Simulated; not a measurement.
input.yaml

```yaml
crystal:
  periodic: [false, false, false]
  atoms:
    - { symbol: B, position_ang: [-0.167209, 0.617668, -0.540698] }
    - { symbol: F, position_ang: [-0.265778, 0.232617, 1.959571] }
    - { symbol: "N", position_ang: [1.134476, 0.006352, -0.369106] }
    - { symbol: H, position_ang: [1.358307, -0.882317, -0.79673] }
    - { symbol: H, position_ang: [1.926927, 0.637063, -0.365112] }
    - { symbol: "N", position_ang: [-1.26105, -0.075499, -1.109416] }
    - { symbol: H, position_ang: [-1.220755, -1.069553, -1.281059] }
    - { symbol: H, position_ang: [-2.207182, 0.26773, -1.044247] }
    - { symbol: O, position_ang: [-0.187944, 1.920192, -0.060544] }
    - { symbol: C, position_ang: [-1.378025, 2.553247, 0.360278] }
    - { symbol: H, position_ang: [-2.24706, 1.880323, 0.324272] }
    - { symbol: H, position_ang: [-1.247997, 2.871055, 1.4007] }
    - { symbol: H, position_ang: [-1.577301, 3.431784, -0.266221] }
    - { symbol: H, position_ang: [0.409891, 0.266338, 1.303513] }
basis:
  gaussian: { orbitals: "6-31G*" }
hamiltonian:
  xc: r2scan
  dispersion: d4
relax:
  f_tol: 0.03
  max_steps: 50
output:
  orbitals: {}
```

Run as:

```bash
$ dft run input.yaml --threads 4 --pin off --max-ram 5120MiB --backend cpu --events-out ev --progress --plain --runs-dir out
```

Hardware: 4 threads of Arm Neoverse V1, on a shared host.

Task: Roughly how long does this run take, and how much memory?

Result: 66 s, with a peak of 0.22 GiB, for 27 ionic steps.
